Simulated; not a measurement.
## One elementary step

Start structure (C2H6BFO, closed shell), relaxed at PBE0-D4/def2-TZVP:

```json
{"atom": "B1", "x (Å)": "-0.4222", "y (Å)": "0.0092", "z (Å)": "1.1590"}
{"atom": "C2", "x (Å)": "0.4615", "y (Å)": "0.1526", "z (Å)": "-0.1335"}
{"atom": "C3", "x (Å)": "-0.1574", "y (Å)": "-0.4047", "z (Å)": "-1.4102"}
{"atom": "O4", "x (Å)": "-0.1697", "y (Å)": "0.6279", "z (Å)": "2.3381"}
{"atom": "H5", "x (Å)": "0.6044", "y (Å)": "1.1933", "z (Å)": "2.3123"}
{"atom": "F6", "x (Å)": "-1.4960", "y (Å)": "-0.7784", "z (Å)": "1.1552"}
{"atom": "H7", "x (Å)": "1.4157", "y (Å)": "-0.3540", "z (Å)": "0.0695"}
{"atom": "H8", "x (Å)": "0.7332", "y (Å)": "1.2071", "z (Å)": "-0.2688"}
{"atom": "H9", "x (Å)": "-1.0847", "y (Å)": "0.1153", "z (Å)": "-1.6608"}
{"atom": "H10", "x (Å)": "0.5190", "y (Å)": "-0.3061", "z (Å)": "-2.2619"}
{"atom": "H11", "x (Å)": "-0.4037", "y (Å)": "-1.4624", "z (Å)": "-1.2989"}
```

The step: C₂H₆BFO ([CH3][CH2][B]([OH])[F]) → C₂H₆ (CC) + BOF; bonds formed: C2–H5; bonds broken: B1–C2, O4–H5. Basis: def2-TZVPP and def2-QZVPP; cores frozen in the correlated methods. Extrapolation: Hartree–Fock as exp(−7.88 √X), correlation as X^−2.97. Energies below are by CCSD(T) at an estimated basis limit (MP2 extrapolated from triple and quadruple zeta, plus CCSD(T) − MP2 in triple zeta).

Q: What are the electronic barrier and the energy of the step, from the start structure to the end structure? (An estimate is asked for; the value comes from the calculation.)

A: The calculation gives: Barrier 2.903 eV; step energy 1.117 eV (uphill); reverse barrier, their difference, 1.786 eV. Barrier and step energy count from the start structure, the reverse barrier from the end structure.

The saddle point: One imaginary mode of 1309i cm⁻¹.
| pair | start (Å) | saddle (Å) | end (Å) |
| --- | --- | --- | --- |
| C2–H5 | 2.66 | 1.32 | 1.09 |
| B1–C2 | 1.57 | 1.82 | 3.35 |
| O4–H5 | 0.96 | 1.42 | 2.92 |

Zero-point energy (harmonic, PBE0-D4): ZPE is 2.383 eV at the start and 2.235 eV at the saddle, so the barrier goes from 2.903 to 2.756 eV.

No T1 diagnostic of these runs exceeds 0.015.

Labels in which every atom is bracketed show which atoms are joined, not bond orders.

For scale, one of the runs: CCSD(T)/def2-TZVPP, 239 basis functions, launched by `dft run in.yaml --threads 4 --pin off --events-out ev --progress --plain --max-ram 9574MiB`. Time: 2 min of wall clock on 4 CPU threads of an Arm Neoverse V2; the host was shared. Peak host memory: 4.9 GiB.
